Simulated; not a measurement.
Question: The table gives one normalised radial function P(r) = r R(r) of Fr28+ in [Kr] 4d10 4f13 (r in bohr). Calculated with a radial shooting solver on a logarithmic mesh with Libxc functionals: scalar-relativistic Kohn-Sham, SCAN, spin-polarised, spherical densities, finite nucleus; open shells are filled with parallel spins first (spin-orbit coupling, left out, can overturn this in heavy ions); meta-GGA in the generalised Kohn-Sham scheme; Fermi nuclear charge, rms radius 5.6951 fm.

r,P
0.002218,0.0000
0.003205,0.0000
0.004593,0.0000
0.006637,0.0001
0.009589,0.0002
0.01385,0.0009
0.01986,0.0033
0.02869,0.0115
0.04146,0.0379
0.0599,0.1140
0.08585,0.2965
0.124,0.6665
0.1792,1.2039
0.259,1.6557
0.3712,1.6299
0.5363,1.0570
0.7748,0.3861
1.119,0.0600

Which n and l does it have? It may be an empty orbital.

Answer: n = 4, l = 3: the number of nodes gives n - l - 1 = 0, the rise at small r (about r^(l+1), flatter next to the nucleus through relativity) gives l, and the extent must fit the shell. The curve is that of 4f down; the table hardly tells the two spins apart. 4f down: eigenvalue -992.67 eV, 0 radial nodes, <r> = 0.373 bohr, 90 % of the charge inside 0.572 bohr.

The calculation behind this took 0.21 s of wall time on one thread (processor not recorded).
